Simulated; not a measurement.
WCp(SnMe3)(CO)3 (C11H14O3SnW), relaxed as a singlet with RKS PBE-D4/def2-SVP, starting from the GFN2-xTB geometry. Force threshold 0.03 eV/Å.

In the def2 sets Sn, W take a core potential; there is no spin–orbit coupling.

Start:

```xyz
30

W     0.834   -0.203   -1.066
C     1.535   -1.322    0.840
C     2.541   -0.396    0.470
C     3.042   -0.781   -0.793
C     2.331   -1.945   -1.211
C     1.398   -2.271   -0.202
H     1.095   -1.407    1.825
H     2.959    0.367    1.116
H     3.911   -0.362   -1.288
H     2.572   -2.552   -2.075
H     0.799   -3.171   -0.156
Sn   -1.143    0.521    0.665
C    -2.749    1.801   -0.109
C    -2.213   -1.214    1.519
C    -0.351    1.640    2.399
H    -3.455    2.021    0.683
H    -3.284    1.308   -0.913
H    -2.356    2.738   -0.485
H    -2.687   -1.790    0.730
H    -1.562   -1.874    2.084
H    -2.987   -0.855    2.186
H     0.370    1.066    2.973
H     0.123    2.559    2.070
H    -1.172    1.901    3.056
C    -0.816   -0.693   -2.033
O    -1.742   -0.985   -2.653
C     0.789    0.417   -2.934
O     0.692    0.822   -4.013
C     0.761    1.760   -1.259
O     0.759    2.900   -1.426
```

| step | energy (eV) | largest force component (eV/Å) | SCF passes |
| --- | --- | --- | --- |
| 1 | -25403.7426 | 1.987 | 26 |
| 2 | -25404.3524 | 1.011 | 29 |
| 3 | -25404.5509 | 0.634 | 29 |
| 4 | -25404.6181 | 0.466 | 24 |
| 5 | -25404.6404 | 0.371 | 23 |
| 6 | -25404.6470 | 0.228 | 24 |
| 7 (rejected) | -25404.6465 | 0.163 | 24 |
| 8 | -25404.6496 | 0.027 | 25 |

Force components are those of the run's own axes.

End:

```xyz
30

W     0.817   -0.174   -1.125
C     1.583   -1.336    0.836
C     2.596   -0.397    0.444
C     3.078   -0.778   -0.849
C     2.354   -1.956   -1.261
C     1.435   -2.297   -0.219
H     1.052   -1.347    1.794
H     2.947    0.453    1.041
H     3.874   -0.279   -1.413
H     2.503   -2.511   -2.195
H     0.743   -3.147   -0.219
Sn   -1.279    0.592    0.720
C    -2.797    1.859   -0.174
C    -2.222   -1.231    1.471
C    -0.333    1.658    2.379
H    -3.564    2.120    0.581
H    -3.278    1.323   -1.014
H    -2.328    2.787   -0.553
H    -2.639   -1.805    0.621
H    -1.490   -1.863    2.011
H    -3.043   -0.961    2.165
H     0.401    1.011    2.896
H     0.184    2.556    1.989
H    -1.110    1.972    3.105
C    -0.966   -0.748   -1.783
O    -1.990   -1.170   -2.175
C     0.995    0.315   -3.042
O     1.134    0.583   -4.171
C     0.670    1.800   -0.984
O     0.669    2.970   -0.878
```

By distances, no bond broke or formed. The bond that changes most is W1–Sn12, from 2.73 to 2.90 Å (atoms count from 1).

No frequencies were taken in this run, so the end may be a saddle point.

Hardware: 2 threads of AMD EPYC 7R13 on a shared host and a share (18 GiB) of an NVIDIA H100 80GB HBM3. Wall time 36 s.
